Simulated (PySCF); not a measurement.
**Solvent effects on NMR parameters**

Atom-mapped SMILES (the numbers label the heavy atoms): `[CH2:1]=[CH:2][c:3]1[cH:4][cH:5][c:6]([C:7](=[CH2:8])[CH3:9])[cH:10][cH:11]1`. Each H is labelled by its parent atom. Ha(C1) is cis to C3; Ha(C8) is cis to C6; Hb(C1) is trans to C3; Hb(C8) is trans to C6.

GIAO PBE0/pcSseg-1 in PySCF 2.14 on one PBE0-D3(BJ)/def2-SVP conformer, non-relativistic, equivalent nuclei averaged. Solvents enter as an IEF-PCM continuum (cyclohexane with ε = 2.0, methanol with ε = 32.6) around the gas-phase geometry. Shifts are referred to TMS computed in the same medium.

In cyclohexane, δ in ppm: C7 151.2, C6 145.2, C2 144.7, C3 140.8, C4/C11 131.8, C5/C10 130.9, C8 120.1, C1 119.9, C9 23.6, H(C5)/H(C10) 7.62, H(C4)/H(C11) 7.58, H(C2) 6.69, Ha(C1) 6.27, Ha(C8) 5.89. Dipole moment 0.45 D.

(1) How does each δ change in the more polar medium?

(2) Which nuclei move most (in ppm), and what does the model miss?

## Answers

(1) 
```
       atoms                         environment  Δδ, methanol
          C7     fully substituted alkene carbon          +1.3
          C6         substituted aromatic carbon          +0.6
          C2                           alkene CH          +0.5
          C3         substituted aromatic carbon          +0.6
      C4/C11                         aromatic CH          +0.9
      C5/C10                         aromatic CH          +1.0
          C8                terminal =CH2 carbon          +1.1
          C1                terminal =CH2 carbon          +2.0
          C9               allylic methyl carbon          +0.3
H(C5)/H(C10)          hydrogen on an aromatic CH         +0.16
H(C4)/H(C11)          hydrogen on an aromatic CH         +0.18
       H(C2)            hydrogen on an alkene CH         +0.14
      Ha(C1)  hydrogen on a terminal =CH2 carbon         +0.16
      Ha(C8)  hydrogen on a terminal =CH2 carbon         +0.11
```

Changes are relative to cyclohexane. The dipole moment becomes 0.51 D in methanol.

(2) C1 (terminal =CH2 carbon, +2.0 ppm) in methanol. A continuum only polarises the solute; specific hydrogen bonds, the anisotropy of aromatic solvents and changes of geometry or conformer are outside it.

Time and hardware: of two timed runs behind this (PBE0/pcSseg-1 NMR shielding; inputs of 23 atoms), the shorter took 46 s of wall time and the longer 49 s, on one thread (processor not recorded).
